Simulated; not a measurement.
An input meant for Si(NCO)4 (SiC4N4O4) (charge 0, singlet).

```yaml
crystal:
  periodic: [false, false, false]
  atoms:
    - {symbol: Si, position_ang: [0.000234, -0.000020, -0.000038]}
    - {symbol: N, position_ang: [0.044043, 0.077263, 1.692847]}
    - {symbol: C, position_ang: [0.057252, 0.130560, 2.894402]}
    - {symbol: O, position_ang: [0.071749, 0.182441, 4.062021]}
    - {symbol: N, position_ang: [1.582811, 0.018729, -0.607369]}
    - {symbol: C, position_ang: [2.698932, 0.032214, -1.055528]}
    - {symbol: O, position_ang: [3.784199, 0.045354, -1.489411]}
    - {symbol: N, position_ang: [-0.853123, 1.334050, -0.604855]}
    - {symbol: C, position_ang: [-1.444485, 2.291303, -1.029952]}
    - {symbol: O, position_ang: [-2.020504, 3.220539, -1.443420]}
    - {symbol: N, position_ang: [-0.772795, -1.430098, -0.480731]}
    - {symbol: C, position_ang: [-1.311810, -2.454068, -0.808912]}
    - {symbol: O, position_ang: [-1.836502, -3.448266, -1.129064]}
basis:
  gaussian: {orbitals: ANO-RCC-VTZP}
total_charge: -2
magnetization: {spin_polarized: true, initial_magnetization: 0}
hamiltonian: {xc: {name: revPBE}, dispersion: d3bjatm}
scf: {omitted_lower_state_checks: [starts]}
```

```sh
$ dft run in.yaml --threads 2 --pin off --events-out ev --progress --plain --max-ram 31744MiB --backend cuda --devices 0, --max-vram 18GiB
```

Shortened log:

```
Functional definition: revPBE
2909 factors; their error is unknown
mean field evaluation 1: about -26186.3339 eV, gradient 6.6e1 eV
mean field evaluation 2: about -26156.7971 eV, gradient 1.1e2 eV
mean field evaluation 4: about -26199.1544 eV, gradient 2.0e1 eV
mean field evaluation 8: about -26201.1815 eV, gradient 7.6e0 eV
mean field evaluation 16: about -26201.9125 eV, gradient 1.3e0 eV
mean field evaluation 32: about -26202.0074 eV, gradient 2.4e-2 eV
mean field -26202.00746754 eV, -962.9060140736 hartree, gradient 5.7e-6 eV, S^2 0.951472; 0 other end points of the search recorded, 0 dependent functions left out
reference -26202.00756344 eV, -962.9060175979 hartree; 50, 50 occupied and 344, 344 virtual orbitals, 2909 factors
Total energy: -26202.94470516 eV, -962.9404569208 hartree
Relativity: scalar
Checks for a lower state left out: starts
```

In this input the charge is far from what the species holds (-2 typed, 0 meant). The calculation finished and met its thresholds. The result belongs to that input, not to the species as meant.

DK, ANO-RCC and x2c sets are all-electron and run with scalar relativity unless a key says otherwise. A multiply charged anion in the gas phase is held together partly by the finite basis. The highest occupied level of an anion often lies above zero with these methods, and sets without diffuse functions describe the outer electron poorly. The unrestricted singlet has broken spin symmetry (⟨S²⟩ up to 0.95).

Cost: the calculation behind this (13 atoms in its input) took 16 s on one NVIDIA H100 GPU, with 2 threads of AMD EPYC 7R13. The host and GPU were shared with other jobs. The program was a development build.
